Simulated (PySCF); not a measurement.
A series of derivatives of C=CO[SiH3]

Parent skeleton `[CH2:1]=[CH:2][O:3][SiH3:4]`; one hydrogen on atom 1 is replaced by X. Hydrogens on one atom are averaged.

- NMR shieldings at PBE0/pcSseg-1/GIAO
- PBE0-D3(BJ)/def2-SVP structure
- program: PySCF
- non-relativistic Hamiltonian, one conformer, rapidly exchanging positions averaged, no solvent

δ = σ(ref) − σ, references computed at the same level: ¹³C (σ = 184.41 ppm), ²⁹Si (σ = 351.99 ppm), ¹H (σ = 31.27 ppm) vs TMS; ¹⁷O (σ = 334.56 ppm) vs H2O.

Parent (X = H): C1 94.3, C2 158.7, O3 105.5, Si4 -36.8, H(C1) 4.31, H(C2) 6.60, H(Si4) 4.86 ppm. Effects are Δδ = δ(X) − δ(H), positive for deshielding.

Known members:
```json
{"X": "CF=CF2", "C1": "+7.2", "C2": "-12.4", "O3": "-2.9", "Si4": "+10.0", "H(C1)": "+0.58", "H(C2)": "-0.42", "H(Si4)": "+0.09"}
{"X": "SCF3", "C1": "+1.3", "C2": "+12.7", "O3": "+23.4", "Si4": "+5.4", "H(C1)": "+1.05", "H(C2)": "+0.55", "H(Si4)": "+0.11"}
{"X": "cPr", "C1": "+29.2", "C2": "-13.4", "O3": "-19.1", "Si4": "+8.0", "H(C1)": "-0.36", "H(C2)": "-0.36", "H(Si4)": "+0.06"}
{"X": "CH2Cl", "C1": "+21.1", "C2": "-8.5", "O3": "-8.8", "Si4": "+11.3", "H(C1)": "+0.58", "H(C2)": "-0.35", "H(Si4)": "+0.07"}
{"X": "N-pyrrolidinyl", "C1": "+28.3", "C2": "-31.0", "O3": "-50.2", "Si4": "-3.7", "H(C1)": "+1.55", "H(C2)": "-0.82", "H(Si4)": "-0.04"}
```

Four more derivatives gave (Δδ, ppm):
| compound | C1 | C2 | O3 | Si4 | H(C1) | H(C2) | H(Si4) |
| --- | --- | --- | --- | --- | --- | --- | --- |
| 1 | +15.9 | -14.5 | -13.4 | -0.3 | +0.73 | -0.84 | +0.00 |
| 2 | +21.0 | +8.1 | +21.4 | +18.4 | +1.47 | +1.05 | +0.16 |
| 3 | +12.3 | -5.7 | -11.8 | -0.6 | +0.39 | -0.14 | -0.04 |
| 4 | +14.7 | +3.9 | +26.4 | +0.1 | +0.76 | +0.19 | +0.22 |

Their substituents are CH3, CHO, SCH3, SO2CH3. Which is which?

Results:

1: X = SCH3 (CS/C=C/O[SiH3]); 2: X = CHO (O=C/C=C/O[SiH3]); 3: X = CH3 (C/C=C/O[SiH3]); 4: X = SO2CH3 (CS(=O)(=O)/C=C\O[SiH3]).

Experimental scales use liquid or dissolved standards, which lie at an offset from isolated H2O (liquid H2O: subtract about 36 ppm).

Cost: 10 timed runs behind this (PBE0/pcSseg-1 NMR shielding; inputs of 10 to 22 atoms) took 6.1 to 53 s of wall time each (median 23 s), on one thread of various Arm Neoverse processors. The hosts were shared, so the times are rough.
